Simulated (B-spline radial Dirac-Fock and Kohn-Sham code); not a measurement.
**K-line shifts caused by a second vacancy in Db**

System: neutral dubnium, [Rn] 5f14 6d2 7s2 7p1 (an excited configuration).

Method: multi-electron Dirac-Fock with separately optimised hole states, Breit and Lamb-shift corrections added in first order. Computed with a radial atomic solver. Each two-hole energy is an average over J within one jj subconfiguration, not an observable level; in light atoms, where LS coupling holds, the j-resolved values are not observed lines, and for a K spectator the Kα1 hypersatellite is nearly forbidden. The model has no electron correlation.

Lines without a spectator: Kα2 (K-L2) 129858.1 eV, Kα1 (K-L3) 137333.7 eV, Kβ3 (K-M2) 152737.1 eV, Kβ1 (K-M3) 154530.7 eV. Shifts in eV with one spectator hole (a dash: not computed, or left out as unreliable):

| spectator hole | Kα2 | Kα1 | Kβ3 | Kβ1 |
| --- | --- | --- | --- | --- |
| K (1s) | +1809.6 | +2128.2 | +2404.4 | +2482.0 |
| L2 (2p1/2) | +280.0 | +436.8 | – | +694.2 |
| L3 (2p3/2) | +118.2 | +163.3 | +355.3 | – |
| M2 (3p1/2) | – | +79.1 | +121.7 | +147.9 |
| M3 (3p3/2) | +21.78 | – | +70.2 | +77.3 |
| M4 (3d3/2) | +5.02 | +4.72 | – | – |
| M5 (3d5/2) | -1.44 | +5.77 | – | – |
